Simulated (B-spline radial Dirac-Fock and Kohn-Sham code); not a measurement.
# Auger decay of the 3d3/2 hole in Cm⁴⁺

System: Cm⁴⁺, [Rn] 5f6.

Level of theory: a relativistic independent-particle model: LDA orbitals of the hole state, radiative multipoles to third order, Auger rates from the Coulomb interaction with a continuum orbital, Dirac-Fock energies; a radial B-spline solver. Kinetic energies are configuration averages from the vacuum level; the two-hole energies are estimated from single-hole states.

```
transition  kinetic energy (eV)  width (meV)  share (%)
   M4-M5O4                 9.06          199        5.0
   M4-M5O6                142.9         96.6        2.4
   M4-N1N4               1516.6          111        2.8
   M4-N2N4               1703.7          101        2.5
   M4-N1N6               1950.6         69.0        1.7
   M4-N3N4               1995.8          189        4.7
   M4-N2N6               2134.6         54.6        1.4
   M4-N4N4               2284.6          178        4.4
   M4-N4N5               2337.8          346        8.6
   M4-N4N6               2722.9          223        5.6
   M4-N4N7               2733.4          260        6.5
   M4-N5N6               2773.5          268        6.7
   M4-N4O4               3098.4         60.6        1.5
   M4-N4O5               3109.3         69.2        1.7
   M4-N6N6               3155.4          266        6.6
   M4-N6N7               3168.3          760       18.9
```

The listed channels hold 81 % of the non-radiative rate. Summed by principal shells, of 4.01 eV in all: MNN 74.0 %, MNO 15.7 %, MMO 8.4 %, MOO 0.9 %, MNP 0.7 %, MMP 0.3 %.

Values without a named source are computed, but for edge energies of neutral atoms, which are taken from tables.
